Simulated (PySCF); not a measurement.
Br₃In, singlet, geometry from GFN2-xTB (such geometries of metal compounds can be far from the true shape) (all electrons, no relativity).

Here is a job for PySCF.
```python
from pyscf import gto, scf, dft

mol = gto.Mole()
mol.atom = '''
    In   -0.00000000   -0.00000000   -0.00000000
    Br   -1.98881671   -1.48844692   -0.19430253
    Br    0.00646487    2.22371074   -1.12413895
    Br    1.98235183   -0.73526381    1.31844148
'''
mol.basis = 'sto-3g'
mol.verbose = 4
mol.build()

mf = dft.RKS(mol)
mf.xc = 'pbe0'
mf.disp = 'd3bjm'
mf.kernel()
```

Problem. What does this run give for the total energy, Mulliken (on the basis functions themselves) charges in atom order, HOMO energy, nuclear repulsion energy, dipole moment?

Solution. 
* **total energy**: -13322.1846 Eh
* **Mulliken (on the basis functions themselves) charges in atom order**: In1 0.61, Br2 -0.20, Br3 -0.20, Br4 -0.20
* **HOMO energy**: -5.34 eV
* **nuclear repulsion energy**: 1543.2794 Eh
* **dipole moment**: 0.00 D
